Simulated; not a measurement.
Values are calculated unless marked as measured or tabulated.
Question: The mean radii <r> (bohr) of the occupied orbitals of an atom or ion are listed with their occupations. Level of theory: scalar-relativistic Kohn-Sham, PBE, spin-polarised, spherical densities, finite nucleus; Fermi nuclear charge, rms radius of each element as measured or else 0.836 A^(1/3) + 0.57 fm (a radial shooting solver on a logarithmic mesh with Libxc functionals).

orbital  occ.      <r>
1s up       1  0.01200
1s down     1  0.01200
2s up       1  0.05032
2s down     1  0.05032
2p up       3  0.04811
2p down     3  0.04811
3s up       1   0.1301
3s down     1   0.1301
3p up       3   0.1364
3p down     3   0.1364
3d up       5   0.1247
3d down     5   0.1246
4s up       1   0.2794
4s down     1   0.2794
4p up       3   0.3047
4p down     3   0.3047
4d up       5   0.3149
4d down     5   0.3149
4f up       7   0.3047
4f down     7   0.3046
5s up       1   0.5671
5s down     1   0.5667
5p up       3   0.6435
5p down     3   0.6430
5d up       5   0.7435
5d down     5   0.7431
6s up       1    1.252
6s down     1    1.254
6p up       3    1.604
6p down     3    1.606
5f up       7    1.114
5f down     5    1.120
7s up       1    3.474

Name the element and its charge.

Answer: Z = 100, fermium, charge +1: Fm+ in [Rn] 5f12 7s(up 1, down 0). The 1s radius gives Z: for a bare nucleus <r> = (2 gamma + 1)/(2Z) with gamma = sqrt(1 - (Z/c)^2), 0.01184 bohr for Z = 100, and screening makes it slightly larger (0.01200 here). The occupations add up to 99, and the charge is Z minus that.

Time and hardware: the run behind this took 0.48 s on one thread (processor not recorded).
